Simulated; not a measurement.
Born–Oppenheimer molecular dynamics of C₃H₈F₂OSi (15 atoms, charge 0, multiplicity 1). It starts from a relaxed structure.

All numbers below come from RKS B3LYP-D4/STO-3G.

```yaml
ensemble: NVE (velocity Verlet)
time_step: 1 fs
steps_asked: 187
starting_velocities_drawn_for: 300 K
masses: H 3.016 u
seed: 787099
```

Frames 1 fs apart, positions in Å, forces in eV/Å.

Velocities at 10 fs (Å/ps):

```
C -5.84 -0.79 -0.17
C 2.81 -5.99 1.36
C -3.05 6.17 1.32
F -3.10 -3.40 -4.06
Si 3.01 -0.52 3.24
O 1.55 -0.35 -4.69
F 0.95 1.55 -0.66
H -2.88 -1.11 0.53
H -6.72 -4.41 -0.50
H 4.74 1.70 -1.52
H -3.70 6.93 6.00
H -0.54 4.19 1.21
H 3.68 6.01 4.99
H 0.36 9.54 6.32
H 6.61 -2.08 -2.59
```

```xyz
15
Properties=species:S:1:pos:R:3:forces:R:3 time_fs=10 energy_less_start_eV=0.261 T=146
C -0.291 -1.666 -0.016 0.55 0.65 -0.73
C -0.228 -0.071 -0.219 1.05 -1.65 0.13
C 0.700 0.318 -1.407 1.43 -0.58 -0.15
F -1.544 0.333 -0.572 -0.64 0.63 0.40
Si 0.251 0.917 1.427 -0.58 -0.09 -0.90
O -1.262 1.649 1.552 -0.25 0.70 1.06
F 1.403 2.041 1.090 -0.08 -0.25 0.11
H -0.698 -2.217 -0.884 0.44 0.45 -0.35
H 0.723 -2.064 0.223 -0.73 0.13 0.13
H -1.027 -1.869 0.750 -0.08 -0.24 1.15
H 0.705 1.397 -1.576 0.12 0.46 0.21
H 0.366 -0.127 -2.350 -0.15 -0.36 -0.18
H 1.762 -0.029 -1.220 -1.11 0.43 -0.14
H 0.649 0.161 2.614 -0.02 0.04 -0.27
H -1.730 1.327 0.697 0.04 -0.32 -0.48
15
Properties=species:S:1:pos:R:3:forces:R:3 time_fs=11 energy_less_start_eV=0.265 T=144
C -0.297 -1.667 -0.016 0.86 0.63 -0.88
C -0.225 -0.078 -0.218 0.73 -1.35 0.06
C 0.698 0.324 -1.406 1.61 -0.71 -0.09
F -1.547 0.330 -0.576 -0.37 0.57 0.53
Si 0.253 0.917 1.430 -0.65 -0.03 -1.02
O -1.260 1.649 1.547 -0.16 0.72 1.15
F 1.404 2.042 1.089 -0.09 -0.27 0.11
H -0.700 -2.217 -0.884 0.38 0.42 -0.38
H 0.716 -2.069 0.223 -0.69 0.12 0.12
H -1.023 -1.867 0.750 -0.31 -0.29 1.33
H 0.701 1.405 -1.569 0.09 0.41 0.21
H 0.365 -0.124 -2.349 -0.13 -0.32 -0.17
H 1.764 -0.022 -1.216 -1.23 0.48 -0.20
H 0.650 0.170 2.620 0.00 -0.01 -0.20
H -1.723 1.325 0.694 -0.03 -0.35 -0.58
15
Properties=species:S:1:pos:R:3:forces:R:3 time_fs=12 energy_less_start_eV=0.253 T=151
C -0.302 -1.667 -0.017 0.96 0.56 -0.85
C -0.221 -0.086 -0.216 0.41 -1.00 -0.01
C 0.697 0.329 -1.405 1.57 -0.73 -0.09
F -1.551 0.327 -0.580 -0.08 0.49 0.65
Si 0.256 0.916 1.433 -0.73 0.02 -1.13
O -1.259 1.649 1.544 -0.13 0.69 1.13
F 1.405 2.044 1.089 -0.09 -0.30 0.11
H -0.701 -2.216 -0.886 0.31 0.39 -0.40
H 0.705 -2.072 0.223 -0.56 0.09 0.12
H -1.019 -1.867 0.755 -0.41 -0.30 1.32
H 0.698 1.413 -1.562 0.06 0.28 0.22
H 0.364 -0.121 -2.348 -0.09 -0.25 -0.12
H 1.762 -0.014 -1.211 -1.18 0.46 -0.23
H 0.650 0.180 2.625 0.03 -0.07 -0.14
H -1.717 1.321 0.689 -0.05 -0.35 -0.59
15
Properties=species:S:1:pos:R:3:forces:R:3 time_fs=13 energy_less_start_eV=0.228 T=165
C -0.306 -1.666 -0.019 0.83 0.44 -0.66
C -0.217 -0.094 -0.215 0.10 -0.59 -0.09
C 0.697 0.334 -1.404 1.32 -0.66 -0.13
F -1.554 0.324 -0.583 0.21 0.41 0.78
Si 0.259 0.916 1.435 -0.79 0.08 -1.22
O -1.258 1.650 1.541 -0.15 0.62 1.01
F 1.406 2.045 1.088 -0.10 -0.32 0.11
H -0.701 -2.214 -0.888 0.22 0.34 -0.42
H 0.694 -2.076 0.224 -0.35 0.03 0.13
H -1.017 -1.868 0.764 -0.37 -0.26 1.13
H 0.695 1.423 -1.555 0.03 0.10 0.23
H 0.363 -0.119 -2.349 -0.03 -0.17 -0.05
H 1.756 -0.004 -1.208 -0.95 0.39 -0.24
H 0.650 0.189 2.630 0.06 -0.12 -0.07
H -1.710 1.316 0.681 -0.03 -0.31 -0.50
15
Properties=species:S:1:pos:R:3:forces:R:3 time_fs=14 energy_less_start_eV=0.206 T=178
C -0.310 -1.665 -0.021 0.52 0.29 -0.32
C -0.213 -0.103 -0.213 -0.17 -0.15 -0.17
C 0.698 0.338 -1.403 0.89 -0.51 -0.21
F -1.558 0.321 -0.586 0.49 0.33 0.89
Si 0.261 0.915 1.437 -0.84 0.12 -1.29
O -1.256 1.651 1.538 -0.20 0.51 0.79
F 1.406 2.046 1.088 -0.10 -0.34 0.10
H -0.700 -2.211 -0.892 0.14 0.30 -0.41
H 0.680 -2.079 0.225 -0.08 -0.04 0.14
H -1.016 -1.869 0.776 -0.21 -0.18 0.77
H 0.692 1.433 -1.546 0.00 -0.11 0.23
H 0.361 -0.118 -2.349 0.04 -0.07 0.04
H 1.747 0.007 -1.205 -0.56 0.27 -0.21
H 0.651 0.198 2.635 0.08 -0.17 -0.02
H -1.704 1.310 0.673 0.02 -0.23 -0.33
15
Properties=species:S:1:pos:R:3:forces:R:3 time_fs=15 energy_less_start_eV=0.200 T=181
C -0.313 -1.664 -0.024 0.12 0.09 0.09
C -0.209 -0.113 -0.212 -0.40 0.30 -0.24
C 0.700 0.342 -1.402 0.32 -0.32 -0.29
F -1.561 0.319 -0.589 0.75 0.25 0.98
Si 0.263 0.915 1.438 -0.89 0.15 -1.33
O -1.256 1.652 1.536 -0.28 0.37 0.52
F 1.407 2.047 1.087 -0.10 -0.36 0.09
H -0.699 -2.207 -0.897 0.06 0.25 -0.39
H 0.667 -2.083 0.226 0.20 -0.13 0.15
H -1.015 -1.871 0.791 0.00 -0.09 0.33
H 0.689 1.443 -1.537 -0.03 -0.32 0.23
H 0.360 -0.117 -2.349 0.10 0.02 0.11
H 1.737 0.019 -1.203 -0.06 0.11 -0.16
H 0.652 0.206 2.639 0.10 -0.21 0.02
H -1.698 1.304 0.663 0.09 -0.12 -0.11
15
Properties=species:S:1:pos:R:3:forces:R:3 time_fs=16 energy_less_start_eV=0.219 T=170
C -0.316 -1.663 -0.027 -0.27 -0.13 0.49
C -0.205 -0.121 -0.211 -0.58 0.74 -0.30
C 0.702 0.345 -1.401 -0.32 -0.13 -0.36
F -1.564 0.317 -0.591 0.97 0.18 1.07
Si 0.264 0.914 1.439 -0.91 0.18 -1.34
O -1.254 1.654 1.535 -0.35 0.23 0.23
F 1.408 2.047 1.087 -0.10 -0.37 0.08
H -0.698 -2.202 -0.904 -0.01 0.21 -0.34
H 0.655 -2.087 0.228 0.47 -0.20 0.16
H -1.015 -1.873 0.807 0.21 0.00 -0.13
H 0.686 1.452 -1.527 -0.05 -0.50 0.21
H 0.358 -0.116 -2.348 0.17 0.10 0.17
H 1.726 0.031 -1.202 0.51 -0.07 -0.09
H 0.653 0.214 2.644 0.11 -0.24 0.04
H -1.691 1.297 0.653 0.15 0.00 0.13
15
Properties=species:S:1:pos:R:3:forces:R:3 time_fs=17 energy_less_start_eV=0.258 T=147
C -0.319 -1.662 -0.029 -0.55 -0.36 0.82
C -0.202 -0.130 -0.210 -0.71 1.16 -0.35
C 0.704 0.349 -1.401 -0.90 0.01 -0.37
F -1.566 0.315 -0.592 1.16 0.12 1.13
Si 0.265 0.914 1.440 -0.93 0.19 -1.32
O -1.254 1.656 1.533 -0.41 0.08 -0.04
F 1.409 2.048 1.087 -0.10 -0.38 0.06
H -0.696 -2.196 -0.911 -0.07 0.17 -0.26
H 0.643 -2.091 0.230 0.66 -0.25 0.14
H -1.013 -1.876 0.823 0.36 0.09 -0.55
H 0.683 1.459 -1.516 -0.07 -0.61 0.18
H 0.358 -0.115 -2.348 0.21 0.17 0.19
H 1.717 0.043 -1.201 1.04 -0.24 -0.02
H 0.655 0.221 2.648 0.12 -0.25 0.04
H -1.684 1.290 0.643 0.19 0.11 0.35
15
Properties=species:S:1:pos:R:3:forces:R:3 time_fs=18 energy_less_start_eV=0.302 T=122
C -0.323 -1.662 -0.030 -0.67 -0.60 1.05
C -0.199 -0.137 -0.210 -0.80 1.52 -0.37
C 0.705 0.352 -1.401 -1.31 0.07 -0.32
F -1.568 0.313 -0.593 1.30 0.07 1.18
Si 0.266 0.914 1.440 -0.93 0.19 -1.26
O -1.253 1.657 1.532 -0.43 -0.05 -0.27
F 1.409 2.048 1.087 -0.09 -0.39 0.05
H -0.695 -2.190 -0.920 -0.12 0.15 -0.15
H 0.634 -2.097 0.233 0.76 -0.26 0.11
H -1.011 -1.878 0.837 0.44 0.15 -0.87
H 0.679 1.465 -1.505 -0.09 -0.66 0.13
H 0.358 -0.113 -2.346 0.23 0.21 0.16
H 1.711 0.054 -1.200 1.42 -0.36 0.03
H 0.657 0.227 2.653 0.11 -0.25 0.01
H -1.676 1.283 0.634 0.19 0.22 0.52
15
Properties=species:S:1:pos:R:3:forces:R:3 time_fs=19 energy_less_start_eV=0.335 T=102
C -0.327 -1.661 -0.031 -0.60 -0.82 1.15
C -0.197 -0.143 -0.210 -0.86 1.80 -0.37
C 0.705 0.356 -1.401 -1.43 0.02 -0.17
F -1.569 0.311 -0.594 1.39 0.04 1.20
Si 0.267 0.913 1.440 -0.91 0.18 -1.18
O -1.253 1.659 1.530 -0.42 -0.15 -0.42
F 1.410 2.048 1.086 -0.09 -0.40 0.03
H -0.695 -2.183 -0.928 -0.16 0.13 -0.03
H 0.628 -2.103 0.236 0.75 -0.22 0.04
H -1.007 -1.879 0.848 0.43 0.18 -1.07
H 0.675 1.468 -1.494 -0.12 -0.62 0.08
H 0.359 -0.110 -2.344 0.23 0.22 0.09
H 1.710 0.064 -1.198 1.55 -0.41 0.03
H 0.659 0.233 2.658 0.10 -0.24 -0.03
H -1.668 1.277 0.627 0.15 0.30 0.63
15
Properties=species:S:1:pos:R:3:forces:R:3 time_fs=20 energy_less_start_eV=0.350 T=94
C -0.332 -1.662 -0.031 -0.36 -0.99 1.13
C -0.196 -0.148 -0.210 -0.88 1.98 -0.34
C 0.704 0.360 -1.402 -1.24 -0.15 0.06
F -1.569 0.309 -0.593 1.43 0.03 1.21
Si 0.267 0.913 1.439 -0.88 0.17 -1.07
O -1.253 1.661 1.528 -0.37 -0.22 -0.51
F 1.410 2.048 1.086 -0.09 -0.40 0.02
H -0.694 -2.176 -0.937 -0.18 0.11 0.11
H 0.624 -2.110 0.239 0.64 -0.15 -0.04
H -1.002 -1.880 0.855 0.33 0.18 -1.14
H 0.671 1.469 -1.482 -0.14 -0.51 0.01
H 0.360 -0.107 -2.342 0.20 0.21 -0.02
H 1.713 0.073 -1.197 1.40 -0.38 0.00
H 0.661 0.237 2.663 0.08 -0.23 -0.10
H -1.659 1.272 0.623 0.08 0.35 0.67
15
Properties=species:S:1:pos:R:3:forces:R:3 time_fs=21 energy_less_start_eV=0.348 T=94
C -0.337 -1.663 -0.030 0.02 -1.09 0.97
C -0.195 -0.151 -0.210 -0.87 2.04 -0.28
C 0.702 0.363 -1.402 -0.78 -0.41 0.34
F -1.569 0.307 -0.592 1.43 0.03 1.20
Si 0.267 0.913 1.438 -0.83 0.15 -0.95
O -1.254 1.662 1.526 -0.29 -0.26 -0.51
F 1.411 2.048 1.086 -0.09 -0.40 0.01
H -0.695 -2.168 -0.946 -0.20 0.09 0.26
H 0.622 -2.117 0.243 0.46 -0.04 -0.14
H -0.996 -1.880 0.859 0.15 0.15 -1.08
H 0.667 1.468 -1.470 -0.17 -0.33 -0.05
H 0.363 -0.103 -2.340 0.16 0.18 -0.16
H 1.721 0.080 -1.196 1.01 -0.29 -0.08
H 0.664 0.241 2.667 0.05 -0.20 -0.17
H -1.650 1.269 0.620 -0.03 0.38 0.63
```

Of the whole run (187 fs, mean temperature of the second half 142 K): The conserved energy stayed within 0.26 meV per atom of its start (net change 0.1 meV per atom), so the integration is sound. Over the second half the temperature averaged 0.47 of the 300 K drawn at the start: a run that starts near a minimum puts about half its kinetic energy into the potential. A run of 0.19 ps of so small a system gives no equilibrium averages. Limits of this set-up: minimal basis.

The run took 13 min on 1 thread of Arm Neoverse V1, with other jobs on the host, peak memory 0.13 GiB.
